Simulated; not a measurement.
Isoelectronic series with 9 electrons, all held in the configuration [He] 2s2 2p5, which need not be the ground one along the series. Calculated with a radial shooting solver on a logarithmic mesh with Libxc functionals: scalar-relativistic Kohn-Sham, LDA (Slater exchange, Perdew-Wang correlation), spin-unpolarised, spherical densities, finite nucleus; Fermi nuclear charge, rms radius of each element as measured or else 0.836 A^(1/3) + 0.57 fm. Total energies (hartree) and orbital eigenvalues (eV) (* marks an orbital that is empty in some or all of the ions):

ion    E (hartree)        3s*         2p         2s         1s
Sb42+  -4664.17319  -3041.873  -6917.851  -7336.835  -33266.74
Pr50+   -6380.3698  -4302.900  -9677.855  -10320.82  -45715.38
Ho58+   -8407.6247  -5816.315  -12933.05  -13917.85  -60499.74
Re66+  -10773.8701  -7606.875  -16703.38  -18203.67  -77863.10
Bi74+  -13515.9716  -9707.812  -21012.18  -23281.40  -98131.42
Pa82+  -16683.4695  -12164.48  -25886.57  -29294.28  -121749.2
Es90+  -20344.9270  -15040.46  -31357.83  -36447.23  -149340.6
Bh98+  -24597.9199  -18427.30  -37461.88  -45042.44  -181804.7

Run times: 8 timed runs behind this took 0.05 s of wall time each, on one thread (processor not recorded).
